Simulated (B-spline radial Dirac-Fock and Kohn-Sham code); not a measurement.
# Binding energies of At⁵⁹⁺ at several levels of theory

System: astatine as At⁵⁹⁺, configuration 1s2 2s2 2p6 3s2 3p6 3d8.

The density-functional columns are spherical, spin-unpolarised Dirac-Kohn-Sham results without Breit or QED terms: −ε is minus the orbital energy of the initial state and ΔSCF the difference of two total energies. The reference in the last column comes from multi-electron Dirac-Fock with separately optimised hole states, Breit and Lamb-shift corrections added in first order. All numbers are from an atomic code on a B-spline grid, in eV; a selection of levels is shown. The Kohn-Sham columns are given as differences from the reference. For the 1s level of heavy atoms much of the gap between ΔSCF and the reference is the Breit and QED part, -558.0 eV here; for other levels the error of the functional can be larger.

```csv
level,LDA −ε − DF,LDA ΔSCF − DF,Dirac-Fock
1s,-173.0,+552.1,99586.9
2s,-207.0,-36.3,21246.9
2p1/2,-145.6,+65.1,20561.2
2p3/2,-171.4,+6.9,17970.0
3s,-112.6,-41.0,7780.4
3p1/2,-86.5,-10.3,7485.3
3p3/2,-87.9,-18.3,6853.1
3d,-74.5,+4.6,6340.3
```

Values without a named source are computed, but for edge energies of neutral atoms, which are taken from tables.
